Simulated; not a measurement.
Reactions of C5HBCl2F6O2 (`FC(F)(F)C1=CC(C(F)(F)F)=[O+][B-](Cl)(Cl)O1`).

Computed with an electronic-structure code on PBE0-D4/def2-TZVP structures; ΔE is electronic, products minus reactants. CCSD(T)/CBS adds triple-zeta CCSD(T) − MP2 to the extrapolated MP2 energy (def2 sets, frozen cores). This one scheme is used for every species. DFT in def2-TZVPP. def2 core potentials past Kr. For Ga, Nb outer-core shells are correlated without core-valence functions, which leaves a few kJ/mol of doubt a bond. Scalar relativity is left out up to krypton. One conformer a species, not always the lowest.

| reaction | CCSD(T)/CBS(def2) (kJ/mol) |
| --- | --- |
| `FC(F)(F)C1=CC(C(F)(F)F)=[O+][B-](Cl)(Cl)O1` + `[OH][Nb](=[S])([Cl])[Cl]` → `O[B-]1(Cl)OC(C(F)(F)F)=CC(C(F)(F)F)=[O+]1` + `[S]=[Nb]([Cl])([Cl])[Cl]` | ? |
| `FC(F)(F)C1=CC(C(F)(F)F)=[O+][B-](Cl)(Cl)O1` + `C=[CH][Al]([F])[F]` → `C=CB(Cl)Cl` + `FC(F)(F)C1=CC(C(F)(F)F)=[O+][Al-]([F])([F])[O]1` | -146 |
| `FC(F)(F)C1=CC(C(F)(F)F)=[O+][B-](Cl)(Cl)O1` + `OB(O)O` → `O[B-]1(O)OC(C(F)(F)F)=CC(C(F)(F)F)=[O+]1` + `OB(Cl)Cl` | 37 |
| `FC(F)(F)C1=CC(C(F)(F)F)=[O+][B-](Cl)(Cl)O1` + CH₄ → `C[B-]1(Cl)OC(C(F)(F)F)=CC(C(F)(F)F)=[O+]1` + HCl | 63 |
| `FC(F)(F)C1=CC(C(F)(F)F)=[O+][B-](Cl)(Cl)O1` + `OB(O)F` → `OB(Cl)Cl` + `O[B-]1(F)OC(C(F)(F)F)=CC(C(F)(F)F)=[O+]1` | 14 |
| `FC(F)(F)C1=CC(C(F)(F)F)=[O+][B-](Cl)(Cl)O1` + `CB(O)F` → `C[B-]1(F)OC(C(F)(F)F)=CC(C(F)(F)F)=[O+]1` + `OB(Cl)Cl` | ? |
| `FC(F)(F)C1=CC(C(F)(F)F)=[O+][B-](Cl)(Cl)O1` + `N#[C][Ga]([F])[F]` → `N#CB(Cl)Cl` + `FC(F)(F)C1=CC(C(F)(F)F)=[O+][Ga-]([F])([F])[O]1` | -36 |

(1) Fill in the missing values. (An estimate is asked.)

Largest T1 diagnostic: 0.022, for `[OH][Nb](=[S])([Cl])[Cl]`.

Answers

(1) The program gave: `FC(F)(F)C1=CC(C(F)(F)F)=[O+][B-](Cl)(Cl)O1` + `[OH][Nb](=[S])([Cl])[Cl]` → `O[B-]1(Cl)OC(C(F)(F)F)=CC(C(F)(F)F)=[O+]1` + `[S]=[Nb]([Cl])([Cl])[Cl]`: -51.0 kJ/mol; `FC(F)(F)C1=CC(C(F)(F)F)=[O+][B-](Cl)(Cl)O1` + `CB(O)F` → `C[B-]1(F)OC(C(F)(F)F)=CC(C(F)(F)F)=[O+]1` + `OB(Cl)Cl`: +0.4 kJ/mol.

Wall times of runs on species here (2 to 20 atoms): PBE0-D4/def2-TZVPP single point (20 runs), 0.2 to 18 s each on 2 to 11 threads, plus one NVIDIA H100 GPU for 8 of the runs; CCSD(T)/def2-TZVPP single point (20 runs), 0.25 s to 3.1 min each on 2 to 11 threads, plus one NVIDIA H100 GPU for 12 of the runs. They ran on various AMD EPYC and Arm Neoverse processors (where recorded). Some hosts and some GPUs were shared with other jobs. The program was a development build.
